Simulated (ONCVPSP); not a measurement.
## Wu-Cohen ONCV dataset for V (Z = 23), scalar-relativistic all-electron reference.

ONCVPSP 4.0.1 input, shortened (lines: element, Z, core and valence counts, functional; n l f; lmax; l rc ep ncon nbas qcut; lloc lpopt rc5 dvloc0; l nproj debl; icmod fcfact rcfact), Wu-Cohen, scalar-relativistic:

```
  V 23.00    3    4  -118130      upf
    1    0    2.00
    2    0    2.00
    2    1    6.00
    3    0    2.00
    3    1    6.00
    3    2    3.00
    4    0    1.75
    2
    0    1.40    0.00    4    7    8.00
    1    1.55    0.00    3    7    8.60
    2    2.25    0.00    4    9    5.60
    4    5    1.35    0.00
    0    2    1.50
    1    1    3.50
    2    2    2.30
    3    4.25    1.15
```

All-electron outer shells of the reference configuration (Wu-Cohen, scalar-relativistic, ld1.x):

| shell | level (eV) | outermost node (bohr) | outermost maximum (bohr) |
| --- | --- | --- | --- |
| 2p | -504.92 | – | 0.21 |
| 3s | -71.83 | 0.38 | 0.82 |
| 3p | -45.74 | 0.35 | 0.84 |
| 3d | -6.94 | – | 0.90 |
| 4s | -6.21 | 1.17 | 2.72 |

Task: Estimate the cutoffs (Ha) at which the residual kinetic energy of the hardest occupied pseudo-wave falls to 1 and 0.1 mHa per electron.

Result: 24 Ha and 45 Ha. The cutoffs count occupied waves only; projector 2 of the d channel, the hardest unoccupied one, needs 67 Ha at the loose tolerance.

Task: What does a ghost test show?

Result: No bound ghost flagged; GHOST(+) flags only above 600 eV.

Task: Tests: 3s2 3p6 3d3 4s2; 3s2 3p6 3d3 4s1; 3s2 3p6 3d3 4s0; 3s2 3p6 3d2 4s2 4p1. Which has the largest error in its energy relative to the reference configuration, and how large is it?

Result: 3s2 3p6 3d2 4s2 4p1, with +302 meV (all-electron minus pseudo) on +4.46 eV.

The ONCVPSP run behind this took 4.7 s on one thread (processor not recorded).
